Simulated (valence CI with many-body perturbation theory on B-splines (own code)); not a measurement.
**Cn30+: electric-dipole lines**

Computed by configuration interaction combined with many-body perturbation theory (CI+MBPT): four valence electrons over a frozen Dirac-Fock core [Xe] 4f14 5d10, a basis of 8 s, 8 p, 9 d, 9 f, 6 g, 3 h, 2 i functions for each j, with the one-electron correlation potential Σ1 (screened to all orders), the two-electron term Σ2, the three-electron term Σ3, Breit, model QED; selected single and double excitations, second order for the rest, scaled by the run's own slope (own B-spline code, finite nucleus).

No measured spectrum was set against this ion. As an estimate, large intervals hold to a few tenths of a per cent, small ones and those within an open d or f shell to about a per cent. Core correlation moves these levels by up to 14000 cm⁻¹, and in measured spectra 5 to 20 % of such shifts remained as error; rates that hang on mixing are uncertain with them. The start configuration was taken from a lighter ion of the sequence.

Lines 1 to 50 of 186 in falling wavelength, among levels below 173740 cm⁻¹, chosen from the strongest by gf and those to the six lowest levels. Wavelengths and rates use the calculated energies. Electric multipoles are in the length gauge, E1 and E2 with the static RPA response of the core. Weak lines are less certain than strong ones. Lines between different terms over intervals too small for the method are left out, as are lines whose strength nearly cancels. Where a level lies close to another of its J and parity, the split of strength between their lines is uncertain. The highest levels of a list are the least certain.

Levels are named by their leading jj configuration (3d3/2^4 stands for four electrons in 3d with j = 3/2), which in mixed levels can hold well under half, so a name can repeat and another be missing. Letters in brackets count levels of one name in rising energy.

| λ vac (Å) | Upper | Lower | A (s⁻¹) | log gf | Branch % |
| --- | --- | --- | --- | --- | --- |
| 23940 | (5f5/2^2 5f7/2 6s) J=5 [a] | (5f5/2^3 5f7/2) J=6 [b] | 4.40e+00 | -5.38 | 0.0 |
| 22010 | (5f5/2^2 5f7/2^2) J=7 [b] | (5f5/2^2 5f7/2 6s) J=6 [b] | 1.66e+00 | -5.74 | 0.1 |
| 17410 | (5f5/2^3 5f7/2) J=4 [a] | (5f5/2^3 6s) J=4 | 8.68e-01 | -6.45 | 0.0 |
| 14860 | (5f5/2^3 6s) J=5 | (5f5/2^3 5f7/2) J=4 [a] | 4.32e-01 | -6.80 | 0.0 |
| 14260 | (5f5/2^3 6s) J=4 | (5f5/2^3 5f7/2) J=5 [a] | 1.74e-03 | -9.32 | 0.0 |
| 12810 | (5f5/2^2 5f7/2 6s) J=3 [c] | (5f5/2^2 5f7/2^2) J=4 [c] | 8.40e+00 | -5.84 | 0.0 |
| 10940 | (5f5/2^2 5f7/2 6s) J=5 [a] | (5f5/2^2 5f7/2^2) J=6 [a] | 7.95e+00 | -5.80 | 0.1 |
| 9858 | (5f5/2^2 5f7/2 6s) J=7 [b] | (5f5/2^2 5f7/2^2) J=7 [b] | 1.87e+01 | -5.39 | 0.0 |
| 9499 | (5f5/2^2 5f7/2 6s) J=4 [a] | (5f5/2^3 5f7/2) J=3 [c] | 1.20e+01 | -5.84 | 0.0 |
| 8418 | (5f5/2^2 5f7/2 6s) J=4 [a] | (5f5/2^3 5f7/2) J=5 [c] | 4.52e+01 | -5.36 | 0.1 |
| 7739 | (5f5/2^3 6s) J=1 | (5f5/2^3 5f7/2) J=2 [a] | 1.27e+02 | -5.46 | 0.1 |
| 6645 | (5f5/2^2 5f7/2 6s) J=7 [a] | (5f5/2^2 5f7/2^2) J=8 [a] | 1.51e+01 | -5.83 | 0.2 |
| 6314 | (5f5/2^2 5f7/2 6s) J=3 [a] | (5f5/2^3 5f7/2) J=2 [c] | 1.59e+02 | -5.18 | 0.2 |
| 6290 | (5f5/2^3 5f7/2) J=3 [a] | (5f5/2^3 6s) J=4 | 7.74e-02 | -8.49 | 0.0 |
| 6284 | (5f5/2^3 6s) J=2 [a] | (5f5/2^3 5f7/2) J=3 [b] | 5.72e+01 | -5.77 | 0.1 |
| 6050 | (5f5/2^2 5f7/2 6s) J=1 | (5f5/2^2 5f7/2^2) J=2 [a] | 8.75e+01 | -5.84 | 0.1 |
| 5988 | (5f5/2^2 5f7/2^2) J=6 [c] | (5f5/2^2 5f7/2 6s) J=5 [b] | 3.42e+01 | -5.62 | 0.6 |
| 5770 | (5f5/2^3 5f7/2) J=3 [c] | (5f5/2^3 6s) J=3 | 4.43e+01 | -5.81 | 3.0 |
| 5613 | (5f5/2^2 5f7/2 6s) J=5 [b] | (5f5/2^3 5f7/2) J=5 [c] | 1.07e+02 | -5.26 | 0.3 |
| 5273 | (5f5/2^3 5f7/2) J=3 [b] | (5f5/2^3 6s) J=4 | 1.09e+00 | -7.50 | 0.0 |
| 5252 | (5f5/2^2 5f7/2 6s) J=4 [b] | (5f5/2^2 5f7/2^2) J=5 [a] | 5.87e+01 | -5.66 | 0.0 |
| 5206 | (5f5/2^2 5f7/2 6s) J=3 [b] | (5f5/2^2 5f7/2^2) J=3 [a] | 1.20e+02 | -5.47 | 0.0 |
| 5131 | (5f5/2^3 6s) J=5 | (5f5/2^3 5f7/2) J=5 [a] | 2.01e+01 | -6.06 | 1.8 |
| 5000 | (5f5/2^2 5f7/2 6s) J=7 [b] | (5f5/2^2 5f7/2^2) J=8 [b] | 2.72e+02 | -4.81 | 0.4 |
| 4739 | (5f5/2^2 5f7/2^2) J=4 [d] | (5f5/2^2 5f7/2 6s) J=5 [b] | 4.74e+01 | -5.84 | 0.6 |
| 4573 | (5f5/2^2 5f7/2 6s) J=4 [a] | (5f5/2^3 5f7/2) J=4 [c] | 8.95e+01 | -5.60 | 0.2 |
| 4474 | (5f5/2^2 5f7/2 6s) J=5 [b] | (5f5/2^3 5f7/2) J=6 [b] | 6.16e+01 | -5.69 | 0.2 |
| 4149 | (5f5/2^2 5f7/2 6s) J=3 [b] | (5f5/2^2 5f7/2^2) J=4 [a] | 1.11e+02 | -5.70 | 0.0 |
| 3939 | (5f5/2^2 5f7/2^2) J=5 [b] | (5f5/2^2 5f7/2 6s) J=5 [a] | 9.49e+01 | -5.61 | 0.7 |
| 3848 | (5f5/2^2 5f7/2 6s) J=7 [a] | (5f5/2^3 5f7/2) J=6 [b] | 8.20e+01 | -5.56 | 1.2 |
| 3834 | (5f5/2^2 5f7/2 6s) J=4 [c] | (5f5/2^2 5f7/2^2) J=4 [a] | 1.26e+02 | -5.60 | 0.1 |
| 3762 | (5f5/2^2 5f7/2 6s) J=3 [a] | (5f5/2^3 5f7/2) J=4 [c] | 1.66e+02 | -5.61 | 0.2 |
| 3724 | (5f5/2^2 5f7/2 6s) J=6 [b] | (5f5/2^2 5f7/2^2) J=7 [a] | 1.23e+02 | -5.48 | 1.0 |
| 3673 | (5f5/2^2 5f7/2^2) J=6 [b] | (5f5/2^2 5f7/2 6s) J=5 [a] | 8.24e+01 | -5.66 | 1.6 |
| 3649 | (5f5/2^3 6s) J=1 | (5f5/2^4) J=0 | 9.04e+01 | -6.27 | 0.1 |
| 3609 | (5f5/2^2 5f7/2 6s) J=4 [b] | (5f5/2^3 5f7/2) J=3 [c] | 1.96e+03 | -4.46 | 0.6 |
| 3600 | (5f5/2^2 5f7/2 6s) J=2 [b] | (5f5/2^3 5f7/2) J=3 [c] | 2.88e+02 | -5.55 | 0.2 |
| 3597 | (5f5/2^2 5f7/2 6s) J=5 [b] | (5f5/2^3 5f7/2) J=4 [c] | 7.47e+02 | -4.80 | 1.9 |
| 3578 | (5f5/2^2 5f7/2^2) J=3 [a] | (5f5/2^3 6s) J=3 | 8.39e+02 | -4.95 | 7.7 |
| 3525 | (5f5/2^2 5f7/2 6s) J=2 [b] | (5f5/2^3 5f7/2) J=2 [c] | 8.49e+02 | -5.10 | 0.5 |
| 3399 | (5f5/2^2 5f7/2^2) J=6 [b] | (5f5/2^2 5f7/2 6s) J=6 [a] | 1.12e+02 | -5.60 | 2.2 |
| 3353 | (5f5/2^2 5f7/2 6s) J=3 [b] | (5f5/2^3 5f7/2) J=3 [c] | 6.61e+02 | -5.11 | 0.2 |
| 3287 | (5f5/2^2 5f7/2 6s) J=3 [b] | (5f5/2^3 5f7/2) J=2 [c] | 6.77e+02 | -5.11 | 0.2 |
| 3231 | (5f5/2^2 5f7/2 6s) J=7 [a] | (5f5/2^2 5f7/2^2) J=6 [a] | 1.36e+02 | -5.50 | 2.0 |
| 3144 | (5f5/2^2 5f7/2 6s) J=4 [c] | (5f5/2^3 5f7/2) J=3 [c] | 9.82e+02 | -4.88 | 0.7 |
| 3104 | (5f5/2^2 5f7/2 6s) J=6 [b] | (5f5/2^3 5f7/2) J=6 [b] | 4.27e+02 | -5.10 | 3.4 |
| 3020 | (5f5/2^3 5f7/2) J=5 [b] | (5f5/2^3 6s) J=4 | 2.50e+02 | -5.42 | 23.7 |
| 3019 | (5f5/2^2 5f7/2 6s) J=2 [a] | (5f5/2^3 5f7/2) J=1 [b] | 1.01e+03 | -5.16 | 3.0 |
| 3016 | (5f5/2^2 5f7/2 6s) J=4 [c] | (5f5/2^3 5f7/2) J=5 [c] | 4.22e+02 | -5.29 | 0.3 |
| 2943 | (5f5/2^2 5f7/2 6s) J=6 [a] | (5f5/2^3 5f7/2) J=5 [b] | 1.42e+02 | -5.62 | 2.2 |

Q: How does gf follow from A for the line at 5770 Å?

A: gf = 1.4992 × (2J+1)_upper × A / σ², with σ = 17330 cm⁻¹ and 2J+1 = 7: gf = 1.55e-06.

The run behind this took 6.7 min on one thread of Intel Xeon at 2.3 GHz. The host was shared, so the time is rough.
